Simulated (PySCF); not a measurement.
Molfile (atoms numbered from 1):
```
CH2BF3O3
     RDKit          3D

 10  9  0  0  0  0  0  0  0  0999 V2000
    0.6485    1.5001   -0.6950 O   0  0  0  0  0  0  0  0  0  0  0  0
    1.0231    0.3475   -0.1108 B   0  0  0  0  0  0  0  0  0  0  0  0
    2.3206    0.1260    0.1739 O   0  0  0  0  0  0  0  0  0  0  0  0
    0.1217   -0.6865    0.2324 O   0  0  0  0  0  0  0  0  0  0  0  0
   -1.2021   -0.5679    0.1980 C   0  0  0  0  0  0  0  0  0  0  0  0
   -1.7664   -1.7402    0.4103 F   0  0  0  0  0  0  0  0  0  0  0  0
   -1.6506    0.2895    1.1155 F   0  0  0  0  0  0  0  0  0  0  0  0
   -1.6321   -0.1116   -0.9956 F   0  0  0  0  0  0  0  0  0  0  0  0
   -0.2738    1.5433   -0.9639 H   0  0  0  0  0  0  0  0  0  0  0  0
    2.4608   -0.7147    0.6199 H   0  0  0  0  0  0  0  0  0  0  0  0
  1  2  1  0
  2  3  1  0
  2  4  1  0
  4  5  1  0
  5  6  1  0
  5  7  1  0
  5  8  1  0
  1  9  1  0
  3 10  1  0
M  END
```

Geometry: PBE0-D3(BJ)/def2-SVP; GIAO absolute shieldings from PySCF 2.14, gas phase, non-relativistic, averaged over equivalent atoms.

At OPBE/pcSseg-1 (146 basis functions, 15 s wall time on 1 thread of an Arm Neoverse V2, shared host):
| atoms | σ (ppm) |
| --- | --- |
| O4 | 171.2 |
| O1/O3 | 240.4 |
| B2 | 85.8 |
| C5 | 60.5 |
| F6/F7/F8 | 236.2 |
| H9/H10 | 27.65 |

Problem. Predict the values at PBE0/def2-TZVP on the same geometry.

Solution. 
```
   atoms  σ at PBE0/def2-TZVP  change
      O4                174.8    +3.6
   O1/O3                245.8    +5.4
      B2                 87.5    +1.7
      C5                 58.1    -2.4
F6/F7/F8                239.9    +3.7
  H9/H10                28.38   +0.73
```

The largest change is at O1/O3 (oxygen bonded to B, H). Cost: 260 basis functions, 31 s wall time on 1 thread of an Arm Neoverse V2, shared host.
